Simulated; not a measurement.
Reactions of AlH4NO, SMILES `[NH2][AlH][OH]`.

Isolated molecules relaxed with PBE0-D4/def2-TZVP; ΔE leaves out vibrations. CBS: MP2 limit from def2 TZ/QZ plus the TZ coupled-cluster correction, frozen cores. This one scheme is used for every species, atoms too. DFT in def2-TZVPP. No spin–orbit coupling; open shells (•) take unrestricted orbitals. One conformer a species, not always the lowest.

```json
{"reaction": "`[NH2][AlH][OH]` + `BO` → `B[O][AlH][NH2]` + H₂O", "ωB97X-V (eV)": "0.01", "CCSD(T)/CBS(def2) (eV)": "-0.02"}
{"reaction": "`[NH2][AlH][OH]` + `BS` → `B[S][AlH][NH2]` + H₂O", "ωB97X-V (eV)": "0.40", "CCSD(T)/CBS(def2) (eV)": "0.33"}
{"reaction": "`[NH2][AlH][OH]` → `[NH2][Al][OH]`• + H•", "ωB97X-V (eV)": "3.94", "CCSD(T)/CBS(def2) (eV)": "3.94"}
{"reaction": "`[NH2][AlH][OH]` + `C[SiH3]` → `C[SiH2][AlH][OH]` + NH₃", "ωB97X-V (eV)": "0.97", "CCSD(T)/CBS(def2) (eV)": "0.98"}
{"reaction": "`[NH2][AlH][OH]` + `[SiH3]N[SiH3]` → `[NH2][AlH][N]([SiH3])[SiH3]` + H₂O", "ωB97X-V (eV)": "0.37", "CCSD(T)/CBS(def2) (eV)": "0.30"}
```

Largest T1 diagnostic: 0.015, for `BS`.

Wall times of runs on species here (3 to 14 atoms): PBE0-D4/def2-TZVPP single point (12 runs), 0.2 to 6 s each; PBE0-D4/def2-TZVP vibrational analysis (11 runs), 0.8 s to 2.8 min each. They ran on 2 to 4 threads of various AMD EPYC, Arm Neoverse and Intel Xeon processors (where recorded). Some hosts were shared, and the program was a development build.
